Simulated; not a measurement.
Reactions of BH7O2Si2 (`BO[SiH](O)[SiH3]`).

Computed with an electronic-structure code on PBE0-D4/def2-TZVP structures; ΔE is electronic, products minus reactants. CCSD(T)/CBS is the MP2 limit (def2-TZVPP, def2-QZVPP) plus CCSD(T) − MP2 in def2-TZVPP, frozen cores. This one scheme is used for every species. For Br outer-core shells are correlated without core-valence functions, which leaves a few kJ/mol of doubt a bond. Scalar relativity is left out up to krypton. Each species was taken in one conformer, which may not be the lowest.

(1) Order these by ΔE at CCSD(T)/CBS, lowest first. (Estimate.)
A. `BO[SiH](O)[SiH3]` + HCl → `BO[SiH]([SiH3])Cl` + H₂O
B. `BO[SiH](O)[SiH3]` + `CC(N)=O` → `BNC(C)=O` + `O[SiH](O)[SiH3]`
C. `BO[SiH](O)[SiH3]` + `OC[SiH2]Br` → `BOC[SiH2]Br` + `O[SiH](O)[SiH3]`
D. `BO[SiH](O)[SiH3]` + `O[SiH3]` → `O[SiH]([SiH3])O[SiH3]` + `BO`
E. `BO[SiH](O)[SiH3]` + `C[SiH2]N[SiH3]` → `B[SiH2]N[SiH3]` + `CO[SiH](O)[SiH3]`
F. `BO[SiH](O)[SiH3]` + H–F → `BO[SiH](O)F` + SiH₄
G. `BO[SiH](O)[SiH3]` → `OBO[SiH2][SiH3]`
H. `BO[SiH](O)[SiH3]` + PH₃ → `O[SiH]([SiH3])P` + `BO`

Largest T1 diagnostic: 0.015, for `BNC(C)=O`.

## Answers

(1) F (-167.7 kJ/mol), G (-37.4 kJ/mol), D (-22.0 kJ/mol), C (-10.4 kJ/mol), A (-0.9 kJ/mol), B (+18.9 kJ/mol), H (+76.7 kJ/mol), E (+264.8 kJ/mol).

Wall-clock times of runs on species here: CCSD(T)/def2-TZVPP single point (21 runs), 0.25 s to 5.9 min each. They ran on 2 to 4 threads of various AMD EPYC, Arm Neoverse and Intel Xeon processors (where recorded), plus one NVIDIA H100 GPU for 2 of the runs. Some shared hosts and GPUs; development build.
